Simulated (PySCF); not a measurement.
Compound: (HZn-mu-OMe)2, C2H8O2Zn2 (singlet state).
Structure used (PBE0-D3(BJ)/def2-SVP), in Å, numbered top down from 1:
```xyz
14
C2H8O2Zn2 angstrom
Zn     0.9796    0.0444    1.1137
H      2.0147    0.1082    2.2547
O      0.8785   -0.4930   -0.7505
C      1.8739   -0.9328   -1.6224
Zn    -0.9930   -0.0995   -1.0886
H     -2.0200   -0.1697   -2.2368
O     -0.8996    0.4044    0.7852
C     -1.8724    0.9540    1.6202
H      1.4608   -1.6009   -2.3995
H      2.6555   -1.4997   -1.0852
H      2.3734   -0.0926   -2.1417
H     -2.8787    0.5713    1.3713
H     -1.6804    0.7045    2.6794
H     -1.9118    2.0577    1.5435
```

The closed-shell ground state was solved at several levels (PySCF, density fitting, gas phase, non-relativistic).

```json
{"level": "B3LYP/pcSseg-1 (pcSseg-2 on Zn)", "basis functions": "254", "total energy (Eh)": "-3790.4757", "HOMO (eV)": "-7.36", "LUMO (eV)": "-0.03", "gap (eV)": "7.33", "dipole (D)": "0.11"}
{"level": "PBE/pcJ-1 (pcSseg-1 on Zn)", "basis functions": "278", "total energy (Eh)": "-3789.1214", "HOMO (eV)": "-5.98", "LUMO (eV)": "-0.65", "gap (eV)": "5.33", "dipole (D)": "0.11"}
{"level": "PBE0/pcSseg-1 (pcSseg-2 on Zn)", "basis functions": "254", "total energy (Eh)": "-3789.5945", "HOMO (eV)": "-7.64", "LUMO (eV)": "0.27", "gap (eV)": "7.91", "dipole (D)": "0.12"}
{"level": "B3LYP/def2-SVPD", "basis functions": "218", "total energy (Eh)": "-3789.7668", "HOMO (eV)": "-7.52", "LUMO (eV)": "-0.40", "gap (eV)": "7.12", "dipole (D)": "0.13"}
```

Question: What might PBE/pcSseg-1 (pcSseg-2 on Zn) (254 basis functions) give for the same quantities?

Answer: Total energy -3789.5536 Eh, HOMO -6.04 eV, LUMO -0.67 eV, gap 5.37 eV, dipole 0.10 D.

Question: Over all these levels, which gives the widest orbital gap and which the narrowest?

Answer: PBE0/pcSseg-1 (pcSseg-2 on Zn) (global hybrid, 25 % exact exchange) has the widest, 7.91 eV, and PBE/pcJ-1 (pcSseg-1 on Zn) (GGA) the narrowest, 5.33 eV. Functional and basis both differ between the two, so the spread mixes both effects.

Question: In the pcSseg-1 (pcSseg-2 on Zn) basis, how does the gap go with the fixed share of exact exchange?

Answer: PBE (0 %) 5.37 eV; B3LYP (20 %) 7.33 eV; PBE0 (25 %) 7.91 eV. Each rise in the share widens the gap here.

Question: How far do the dipole and the HOMO energy spread over the levels?

Answer: The dipole runs from 0.10 to 0.13 D (mean 0.11 D) and the HOMO from -7.64 to -5.98 eV.

Wall time of the runs with 14 atoms in the input: B3LYP/pcSseg-1 Zn:pcSseg-2 NMR shielding, 1.9 min; PBE/pcJ-1 Zn:pcSseg-1 indirect spin-spin coupling, 2.1 min; PBE/pcSseg-1 Zn:pcSseg-2 NMR shielding, 2.3 min; PBE0/pcSseg-1 Zn:pcSseg-2 NMR shielding, 2.3 min; TDDFT B3LYP/def2-SVPD, 2.4 min. They ran on one thread of Intel Xeon at 2.5 GHz. The times give a sense of scale, and aren't a controlled comparison. The hosts were shared with other jobs, which can slow a run.
